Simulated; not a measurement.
Program: an electronic-structure code. Geometries: PBE0-D4/def2-TZVP. ΔE: electronic, gas phase. CCSD(T)/CBS adds triple-zeta CCSD(T) − MP2 to the extrapolated MP2 energy (def2 sets, frozen cores). DFT in def2-TZVPP. For Ga outer-core shells are correlated without core-valence functions, which leaves a few kJ/mol of doubt a bond. Scalar relativity is left out up to krypton. One conformer a species, not always the lowest.

`B[NH][GaH][O][SiH3]` + `[OH][Zn][SiH3]` → `B[O][Zn][SiH3]` + `[NH2][GaH][O][SiH3]`  (ligand exchange at a B–N bond)

| level | ΔE (kcal/mol) | difference from CCSD(T)/CBS |
| --- | --- | --- |
| PBE0-D4 | -2.6 | 0.4 |
| r2SCAN0-D4 | -3.5 | -0.5 |
| CAM-B3LYP-D4 | -3.8 | -0.8 |
| ωB97X-V | -3.6 | -0.6 |
| ωB97M-V | -3.3 | -0.3 |
| PBE-QIDH | -3.3 | -0.3 |
| PBE | -2.0 | 1.0 |
| BLYP | -3.2 | -0.2 |
| r2SCAN | -3.1 | -0.1 |
| r2SCANh | -3.3 | -0.3 |
| r2SCAN0 | -3.6 | -0.6 |
| LC-ωPBE | -3.5 | -0.5 |
| CCSD(T)/def2-SVP | -9.9 | -6.9 |
| SCS-MP2/def2-QZVPP | -3.4 | -0.4 |
| HF/CBS(def2) | -6.7 | -3.7 |
| CCSD/CBS(def2) | -3.4 | -0.4 |
| CCSD(T)/CBS | -3.0 | 0 |

Largest T1 diagnostic among the species: 0.016.

From PBE to PBE0 (25 % exact exchange), in def2-TZVPP and without D4, ΔE moves by −0.8 kcal/mol. In def2-TZVPP, CCSD(T) changes the Hartree–Fock value by +3.3 kcal/mol (the triples alone add +0.4 kcal/mol) and MP2 by +3.8 kcal/mol.

CCSD(T)/CBS has its own doubt, a few kJ/mol and more with outer-core shells, so smaller differences from it don't rank the levels.

Wall times of runs on species here (7 to 12 atoms): LC-wPBE/def2-TZVPP single point (4 runs), 2.3 to 3.8 s each on 2 to 4 threads; CCSD(T)/def2-TZVPP single point (2 runs), 2.1 to 5.9 min each on 4 threads. They ran on various AMD EPYC and Arm Neoverse processors. The hosts were shared, so the times are rough. The program was a development build.
